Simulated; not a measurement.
Results of a calculation; reference values are marked as such.
Q: Successive ionisation energies (eV) of one element, from differences of total energies of ions in their ground configurations, starting at charge 22: 602.52, 630.94, 749.56, 783.52, 900.34, 954.40, 1009.5, 1065.7, 1122.9, 1181.1, 1240.3, 1315.6, 1377.7, 1440.8, 1504.9, 1569.9, 1635.8, 1702.6, 2046.3, 2109.7, 2173.4, 2237.5. Level of theory: scalar-relativistic Kohn-Sham, exchange-only LDA, spin-polarised, spherical densities, point nucleus; open shells are filled with parallel spins first (spin-orbit coupling, left out, can overturn this in heavy ions) (a radial shooting solver on a logarithmic mesh with Libxc functionals). Which element is it?

A: Radon (Z = 86). The first species listed is Rn22+ in [Kr] 4d10 4f14 5s2 5p2, the last Rn43+ in [Kr] 4d7.

Timing: 23 timed runs behind this took 0.2 to 0.3 s of wall time each (median 0.23 s), on one thread (processor not recorded).
